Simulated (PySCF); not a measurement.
Job file and geometry (Å, from PBE0-D3(BJ)/def2-SVP) of an NMR shielding run on SMILES OB(O)[c-]12->[Hf+]345([Cl])([Cl])([Cl])<-[cH]([cH]->3[cH]->41)[cH]->52, C₅H₆BCl₃HfO₂, GIAO B3LYP/pcSseg-1 Hf:def2-TZVP NMR shielding, core potentials past Kr, else non-relativistic, gas phase in PySCF 2.14.0, density-fitted response routines; density fitting, a coarse starting grid and PySCF grid level 2 are the driver's defaults:

```
$ OMP_NUM_THREADS=1 python probes_run.py task.json out

{"job": {"kind": "nmr", "xc": "B3LYP", "basis": {"default": "pcSseg-1", "Hf": "def2-TZVP"}, "pop": false}, "charge": 0, "multiplicity": 1}
Hf     0.330918     0.992966    -1.347609
C     -0.154324    -0.382789     0.639975
B      0.061474    -1.919713     0.443253
O      1.340336    -2.378700     0.517149
O     -1.045283    -2.675017     0.218947
C     -1.354658     0.335488     0.358834
C     -1.124096     1.710518     0.573882
C      0.224290     1.864992     0.990920
C      0.814369     0.580518     1.040986
H      1.456444    -3.320062     0.361015
H     -0.886979    -3.601614     0.018737
H     -2.281333    -0.117029     0.004253
H     -1.841585     2.515187     0.419976
H      0.719547     2.810842     1.212561
H      1.847965     0.359768     1.304411
Cl     2.648760     1.356273    -1.588875
Cl    -0.697741     2.813392    -2.440854
Cl    -0.114404    -0.928078    -2.649821
```

**Question.** Write the output of this run.

**Answer.** 
```
coarse grid: 84064 points
cycle   1  E = -1798.1562061301  dE = -1.699e+01  |g| = 1.162e+00  |ddm| = 6.920e+00
cycle   2  E = -1797.8647268005  dE =  2.915e-01  |g| = 1.644e+00  |ddm| = 2.728e+00
cycle   3  E = -1798.4368001727  dE = -5.721e-01  |g| = 2.058e-01  |ddm| = 1.675e+00
cycle   4  E = -1798.4457506018  dE = -8.950e-03  |g| = 8.382e-02  |ddm| = 2.660e-01
cycle   5  E = -1798.4470488045  dE = -1.298e-03  |g| = 3.994e-02  |ddm| = 1.038e-01
cycle   6  E = -1798.4474500769  dE = -4.013e-04  |g| = 4.620e-03  |ddm| = 4.269e-02
cycle   7  E = -1798.4474542101  dE = -4.133e-06  |g| = 1.536e-03  |ddm| = 5.372e-03
final grid: 172512 points
cycle   8  E = -1798.4472456309  dE =  6.379e-07  |g| = 2.595e-03  |ddm| = 6.749e-03
cycle   9  E = -1798.4472417464  dE =  3.885e-06  |g| = 4.722e-03  |ddm| = 7.050e-03
cycle  10  E = -1798.4472472596  dE = -5.513e-06  |g| = 3.495e-04  |ddm| = 4.636e-03
cycle  11  E = -1798.4472472871  dE = -2.747e-08  |g| = 5.784e-05  |ddm| = 3.393e-04
cycle  12  E = -1798.4472472878  dE = -7.503e-10  |g| = 1.612e-05  |ddm| = 6.176e-05
converged SCF energy = -1798.4472472878

GIAO shielding tensors (ppm)
atom      isotropic    diamagn.    paramagn.     s11        s22        s33       span
  0 Hf         nan         nan         nan        nan        nan        nan        nan
  1 C       53.867     254.463    -200.596      0.138      3.004    158.459    158.322
  2 B       73.071     196.939    -123.868     58.163     71.589     89.460     31.297
  3 O      214.386     386.385    -171.999    128.762    254.990    259.407    130.646
  4 O      214.055     385.748    -171.693    126.078    256.412    259.675    133.597
  5 C       51.917     249.791    -197.874    -20.947     25.377    151.320    172.266
  6 C       51.055     255.089    -204.034    -21.129     21.831    152.462    173.590
  7 C       56.789     255.211    -198.422     -8.650     28.172    150.844    159.494
  8 C       50.162     249.604    -199.442    -26.524     24.651    152.361    178.886
  9 H       28.191      29.493      -1.303     22.348     23.620     38.604     16.255
 10 H       28.014      29.572      -1.558     22.657     23.124     38.261     15.604
 11 H       24.525      32.173      -7.648     21.891     25.512     26.170      4.279
 12 H       24.500      32.043      -7.543     23.324     23.962     26.215      2.891
 13 H       24.950      31.462      -6.512     22.860     24.730     27.261      4.401
 14 H       24.216      32.344      -8.127     22.789     24.625     25.235      2.447
 15 Cl     541.364    1150.108    -608.744    142.358    591.232    890.501    748.143
 16 Cl     552.153    1149.359    -597.205    138.166    632.486    885.808    747.642
 17 Cl     543.300    1151.156    -607.855    165.481    590.150    874.270    708.789
```

**Question.** Turn these shieldings into chemical shifts. References, each an isolated molecule treated in the same way: $^{13}$C (σ = 179.24 ppm), $^{1}$H (σ = 31.38 ppm) against TMS; $^{11}$B (σ = 97.83 ppm) against BF3·OEt2; H2O for $^{17}$O (σ = 334.04 ppm); $^{35}$Cl (σ = 930.46 ppm) against HCl.

**Answer.** Averaging equivalent atoms: C 5/8: 128.2; C 1: 125.4; C 6/7: 125.3; B 2: 24.8; O 3/4: 119.8; H 11/14: 7.01; H 12/13: 6.66; H 9/10: 3.28; Cl 15/16/17: 385 ppm. No reference was computed at this level for Hf. Experimental scales use liquid or dissolved standards, which lie at an offset from isolated H2O (liquid H2O: subtract about 36 ppm).

Hf is described by an effective core potential, so it has no shielding of its own here; spin–orbit effects on the atoms bonded to it, which can be large, are absent, and the values of these neighbours are rough.

Size and cost of the density-fitted run: 278 basis functions, 94 s wall time on 1 thread of an Arm Neoverse V1, shared host; peak memory 1.5 GiB.
